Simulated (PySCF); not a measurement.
PySCF input (M06-2X/def2-TZVPD):

```python
from pyscf import gto, scf, dft

mol = gto.M(
    atom='''
    P     1.05371992   -0.04559710    0.53336622
    P    -0.95159722    0.07206098   -0.38132630
    H     1.62055299    0.60298414   -0.59471627
    H     1.23148554   -1.35161609    0.00682918
    H    -1.85932400   -0.71480818    0.33747934
    H    -1.44211500    1.38116975   -0.30757635
    H    -1.08243994   -0.31468783   -1.72261470
    ''',
    basis='def2-tzvpd',
    charge=1,
    spin=2,
    verbose=4,
)

mf = dft.UKS(mol, xc='m062x').density_fit(auxbasis='def2-universal-jkfit')
mf.grids.level = 4
mf.conv_tol = 1e-9
mf.max_cycle = 100
mf.max_memory = 1500
mf.kernel()
if not mf.converged:
    mf = mf.newton()
    mf.kernel(mf.make_rdm1())
for _ in range(2):
    mo, _, stable, _ = mf.stability(return_status=True)
    if stable:
        break
    mf.kernel(mf.make_rdm1(mo, mf.mo_occ))
mf.analyze()
```

Output:

```
PySCF version 2.14.0

[INPUT] verbose = 4
[INPUT] num. atoms = 7
[INPUT] num. electrons = 34
[INPUT] charge = 1
[INPUT] spin (= nelec alpha-beta = 2S) = 2
[INPUT] symmetry False subgroup None
[INPUT] Mole.unit = angstrom
[INPUT] Symbol           X                Y                Z      unit          X                Y                Z       unit  Magmom
[INPUT]  1 P      1.053719920000  -0.045597100000   0.533366220000 AA    1.991242060799  -0.086166031074   1.007916079895 Bohr   0.0
[INPUT]  2 P     -0.951597220000   0.072060980000  -0.381326300000 AA   -1.798258126697   0.136175516468  -0.720602271094 Bohr   0.0
[INPUT]  3 H      1.620552990000   0.602984140000  -0.594716270000 AA    3.062401321445   1.139474882056  -1.123850872123 Bohr   0.0
[INPUT]  4 H      1.231485540000  -1.351616090000   0.006829180000 AA    2.327170396962  -2.554184235655   0.012905279855 Bohr   0.0
[INPUT]  5 H     -1.859324000000  -0.714808180000   0.337479340000 AA   -3.513613136831  -1.350791691799   0.637743525299 Bohr   0.0
[INPUT]  6 H     -1.442115000000   1.381169750000  -0.307576350000 AA   -2.725202390127   2.610032559034  -0.581235063893 Bohr   0.0
[INPUT]  7 H     -1.082439940000  -0.314687830000  -1.722614700000 AA   -2.045515032891  -0.594673813434  -3.255270001150 Bohr   0.0

nuclear repulsion = 97.9185197405215
number of shells = 55
number of NR pGTOs = 193
number of NR cGTOs = 131
basis = def2-tzvpd
ecp = {}

******** <class 'pyscf.df.df_jk.DFUKS'> ********
method = DFUKS
initial guess = minao
damping factor = 0
level_shift factor = 0
DIIS = <class 'pyscf.scf.diis.CDIIS'>
diis_start_cycle = 1
diis_space = 8
diis_damp = 0
SCF conv_tol = 1e-09
SCF conv_tol_grad = None
SCF max_cycles = 100
direct_scf = False
number electrons alpha = 18  beta = 16
XC library pyscf.dft.libxc version 7.1.2
    S. Lehtola, C. Steigemann, M. J. T. Oliveira, and M. A. L. Marques,  SoftwareX 7, 1–5 (2018)
XC functionals = m062x
    Y. Zhao and D. G. Truhlar,  Theor. Chem. Acc. 120, 215 (2008)
    Y. Zhao and D. G. Truhlar,  Theor. Chem. Acc. 120, 215 (2008)
radial grids:
    Treutler-Ahlrichs [JCP 102, 346 (1995); DOI:10.1063/1.469408] (M4) radial grids

becke partition: Becke, JCP 88, 2547 (1988); DOI:10.1063/1.454033
pruning grids: <function nwchem_prune>
grids dens level: 4
symmetrized grids: False
atomic radii adjust function: <function treutler_atomic_radii_adjust>
small_rho_cutoff = 0
Set gradient conv threshold to 3.16228e-05
tot grids = 136688
******** <class 'pyscf.df.df.DF'> ********
auxbasis = def2-universal-jkfit
init E= -685.598692256648
  alpha nocc = 18  HOMO = -0.0493900672843157  LUMO = -0.0102322866814644
  beta  nocc = 16  HOMO = -0.397816360052616  LUMO = -0.312417336011263
[...]
WARN: HOMO -0.3644947873681 >= LUMO -0.38998147256766

Extra cycle  E= -685.204894578942  delta_E= -3.72e-11  |g|= 1.87e-06  |ddm|= 1.73e-05
converged SCF energy = -685.204894578942  <S^2> = 2.0076255  2S+1 = 3.0050794
uhf_internal: lowest eigs of H = [0.09755884 0.15476542 0.16259052]
<class 'pyscf.df.df_jk.DFUKS'> wavefunction is stable in the internal stability analysis
**** SCF Summaries ****
Total Energy =                        -685.204894578942458
Nuclear Repulsion Energy =              97.918519740521518
One-electron Energy =                -1133.205734044280462
Two-electron Energy =                  350.082319724816386
Two-electron Coulomb Energy =          398.149811928566010
DFT Exchange-Correlation Energy =      -48.067492203749630
HOMO-LUMO gap [eV] =                    -0.693528029335451
**** MO energy ****
                             alpha | beta                alpha | beta
MO #1   energy= -78.3121884399799  | -78.3000351718357  occ= 1 | 1
MO #2   energy= -78.2777757149453  | -78.2734299585491  occ= 1 | 1
MO #3   energy= -7.12359677940638  | -7.11637790355453  occ= 1 | 1
MO #4   energy= -7.09911021647607  | -7.09598039796273  occ= 1 | 1
MO #5   energy= -5.24649140649464  | -5.23303686087529  occ= 1 | 1
MO #6   energy= -5.24077813768255  | -5.22847685558771  occ= 1 | 1
MO #7   energy= -5.2375415485428   | -5.22551753367436  occ= 1 | 1
MO #8   energy= -5.21645061316907  | -5.2113016072552   occ= 1 | 1
MO #9   energy= -5.21276588995856  | -5.21063033079603  occ= 1 | 1
MO #10  energy= -5.21240673966782  | -5.20791714844114  occ= 1 | 1
MO #11  energy= -1.0331071870357   | -1.00008558566458  occ= 1 | 1
MO #12  energy= -0.932996633760659 | -0.893356785328431 occ= 1 | 1
MO #13  energy= -0.718710002576898 | -0.709206530450237 occ= 1 | 1
MO #14  energy= -0.713024372055967 | -0.692468253518404 occ= 1 | 1
MO #15  energy= -0.671567030512351 | -0.659641826173115 occ= 1 | 1
MO #16  energy= -0.665299965467667 | -0.62784835421313  occ= 1 | 1
MO #17  energy= -0.629408041713578 | -0.38998147256766  occ= 1 | 0
MO #18  energy= -0.3644947873681   | -0.200891380168553 occ= 1 | 0
MO #19  energy= -0.182721573336405 | -0.175770885829582 occ= 0 | 0
MO #20  energy= -0.170510611484566 | -0.167780929420513 occ= 0 | 0
MO #21  energy= -0.161320439024559 | -0.156016750853216 occ= 0 | 0
MO #22  energy= -0.16103730360866  | -0.152857258477802 occ= 0 | 0
MO #23  energy= -0.111795838010558 | -0.113046595028026 occ= 0 | 0
MO #24  energy= -0.0927451487909501 | -0.106758245178318 occ= 0 | 0
MO #25  energy= -0.0729052358404157 | -0.0911114363646011 occ= 0 | 0
MO #26  energy= -0.061813714629299 | -0.0747647627935761 occ= 0 | 0
MO #27  energy= -0.0538356424768833 | -0.0633459447027998 occ= 0 | 0
MO #28  energy= -0.0534662838456821 | -0.0559782654024094 occ= 0 | 0
MO #29  energy= -0.0305164495286273 | -0.0410346168731015 occ= 0 | 0
MO #30  energy= -0.0261318944059412 | -0.0402014774480148 occ= 0 | 0
MO #31  energy= -0.0223210893675929 | -0.0377416036933288 occ= 0 | 0
MO #32  energy= -0.00507005958949946 | -0.0143730105635544 occ= 0 | 0
MO #33  energy= 0.0274367116206526 | 0.0237505092816089 occ= 0 | 0
MO #34  energy= 0.0394117257369537 | 0.0364225137854428 occ= 0 | 0
MO #35  energy= 0.0577431354844075 | 0.0399563794357211 occ= 0 | 0
MO #36  energy= 0.0622470387769566 | 0.0477737606060136 occ= 0 | 0
MO #37  energy= 0.0678469310654633 | 0.0489959928066475 occ= 0 | 0
MO #38  energy= 0.0813273227850599 | 0.0687700979113395 occ= 0 | 0
MO #39  energy= 0.0947290387026948 | 0.0748817045797885 occ= 0 | 0
MO #40  energy= 0.0998796458758457 | 0.0977897845501696 occ= 0 | 0
MO #41  energy= 0.116902531663767  | 0.101705307982072  occ= 0 | 0
MO #42  energy= 0.118549395722964  | 0.102605795373272  occ= 0 | 0
MO #43  energy= 0.134508286976979  | 0.113407535959354  occ= 0 | 0
MO #44  energy= 0.156295882630341  | 0.125018209911298  occ= 0 | 0
MO #45  energy= 0.156690649839938  | 0.14046036977271   occ= 0 | 0
MO #46  energy= 0.159715571655738  | 0.141965106248334  occ= 0 | 0
MO #47  energy= 0.185571887446796  | 0.182630479120534  occ= 0 | 0
MO #48  energy= 0.192539760305923  | 0.187775335569839  occ= 0 | 0
MO #49  energy= 0.199067176177525  | 0.192291678683221  occ= 0 | 0
MO #50  energy= 0.222608794411971  | 0.216645103609112  occ= 0 | 0
MO #51  energy= 0.222646374653862  | 0.218543159034354  occ= 0 | 0
MO #52  energy= 0.231234310675526  | 0.231380694929511  occ= 0 | 0
MO #53  energy= 0.244165604423926  | 0.242325709612374  occ= 0 | 0
MO #54  energy= 0.26087616410063   | 0.248588320004623  occ= 0 | 0
MO #55  energy= 0.268798326345397  | 0.259125044076779  occ= 0 | 0
MO #56  energy= 0.277335190158912  | 0.26522643440851   occ= 0 | 0
MO #57  energy= 0.280701871088769  | 0.278663065761314  occ= 0 | 0
MO #58  energy= 0.305459285035347  | 0.297303499511364  occ= 0 | 0
MO #59  energy= 0.306909427524366  | 0.298918498526738  occ= 0 | 0
MO #60  energy= 0.342641339962201  | 0.340755648356641  occ= 0 | 0
MO #61  energy= 0.375044434751717  | 0.376572398798715  occ= 0 | 0
MO #62  energy= 0.377493525832755  | 0.377054499886679  occ= 0 | 0
MO #63  energy= 0.414022501808548  | 0.408229843030334  occ= 0 | 0
MO #64  energy= 0.417378755413271  | 0.414931232990654  occ= 0 | 0
MO #65  energy= 0.423044498896223  | 0.421380090689796  occ= 0 | 0
MO #66  energy= 0.453594234621951  | 0.45090797617056   occ= 0 | 0
MO #67  energy= 0.485839428655671  | 0.482215845935881  occ= 0 | 0
MO #68  energy= 0.528044070935106  | 0.525817384554927  occ= 0 | 0
MO #69  energy= 0.553964275747681  | 0.559942902276703  occ= 0 | 0
MO #70  energy= 0.575812583850848  | 0.578966084613387  occ= 0 | 0
MO #71  energy= 0.590718108343093  | 0.584255918209831  occ= 0 | 0
MO #72  energy= 0.644783916649361  | 0.646190956157886  occ= 0 | 0
MO #73  energy= 0.744745747246748  | 0.737925793272117  occ= 0 | 0
MO #74  energy= 0.988677985153559  | 1.00170516894594   occ= 0 | 0
MO #75  energy= 0.989688238474386  | 1.00267954116497   occ= 0 | 0
MO #76  energy= 1.01132269733739   | 1.02026035748591   occ= 0 | 0
MO #77  energy= 1.02847042165516   | 1.04780101412303   occ= 0 | 0
MO #78  energy= 1.04529324724817   | 1.05060278302907   occ= 0 | 0
MO #79  energy= 1.05200095016646   | 1.05676622954674   occ= 0 | 0
MO #80  energy= 1.10463960517043   | 1.10951724401675   occ= 0 | 0
MO #81  energy= 1.13059042374966   | 1.11755065861263   occ= 0 | 0
MO #82  energy= 1.13486522102026   | 1.14586815362733   occ= 0 | 0
MO #83  energy= 1.14719525273457   | 1.15268636951719   occ= 0 | 0
MO #84  energy= 1.1532684471245    | 1.16821387620731   occ= 0 | 0
MO #85  energy= 1.17408124581551   | 1.1816558806098    occ= 0 | 0
MO #86  energy= 1.17836153871338   | 1.18503555372678   occ= 0 | 0
MO #87  energy= 1.20958546339387   | 1.21134758336719   occ= 0 | 0
MO #88  energy= 1.21908367424834   | 1.2272877706365    occ= 0 | 0
MO #89  energy= 1.25871309755962   | 1.28182463400637   occ= 0 | 0
MO #90  energy= 1.27462278561855   | 1.28523846761791   occ= 0 | 0
MO #91  energy= 1.28877560003802   | 1.29478014420965   occ= 0 | 0
MO #92  energy= 1.29354277197919   | 1.3012376099029    occ= 0 | 0
MO #93  energy= 1.29813232376473   | 1.30943978593449   occ= 0 | 0
MO #94  energy= 1.37794428056358   | 1.39086643060586   occ= 0 | 0
MO #95  energy= 1.44231910076312   | 1.45921293621542   occ= 0 | 0
MO #96  energy= 1.4876434639267    | 1.50659730536663   occ= 0 | 0
MO #97  energy= 1.56162560748995   | 1.58022138085077   occ= 0 | 0
MO #98  energy= 1.57916819714099   | 1.60271578163265   occ= 0 | 0
MO #99  energy= 1.59440067705252   | 1.60551213217489   occ= 0 | 0
MO #100 energy= 1.61226066397154   | 1.64691222398059   occ= 0 | 0
MO #101 energy= 1.67931362193146   | 1.70006610295888   occ= 0 | 0
MO #102 energy= 1.68564194721942   | 1.70231139251305   occ= 0 | 0
MO #103 energy= 1.69250803045311   | 1.70607779746384   occ= 0 | 0
MO #104 energy= 1.82096512221598   | 1.82558798849475   occ= 0 | 0
```
